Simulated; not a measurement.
Basis-set extrapolation for C$_{5}$H$_{14}$ClNO$_{2}$Si (`CCN(C)[Si](Cl)(OC)OC`) (PBE0-D4/def2-TZVP geometry, frozen core). Multiplicity 1, RHF reference.

```
                       def2-TZVPP    def2-QZVPP
                 HF  -1150.455997  -1150.497680
    MP2 correlation     -1.860180     -1.997515
CCSD(T) correlation     -2.021040       not run
```

Energies in hartree. Use E(X) = E(∞) + A·exp(−7.88·√X) for Hartree–Fock and E(X) = E(∞) + B·X^(−2.97) for correlation, with X = 3 and 4, and add CCSD(T) minus MP2 of the smaller set to the MP2 limit.

What is the CCSD(T) energy at the basis-set limit?

HF limit: -1150.497680 + (-0.041683) × 0.13774 = -1150.50342. MP2 limit: -1.997515 + (-0.137335) × 0.74074 = -2.09924. Higher-order term: -2.021040 − (-1.860180) = -0.16086. Total: -1152.76352 hartree, 752.2 kJ/mol below CCSD(T)/def2-TZVPP.

Wall-clock times of runs on this molecule (24 atoms): PBE0-D4/def2-TZVPP single point, 6.5 s; PBE0-D4/def2-TZVP relaxation, 43 s. They ran on one NVIDIA H100 GPU, with 6 threads (processor not recorded). Some GPUs were shared, and the program was a development build.
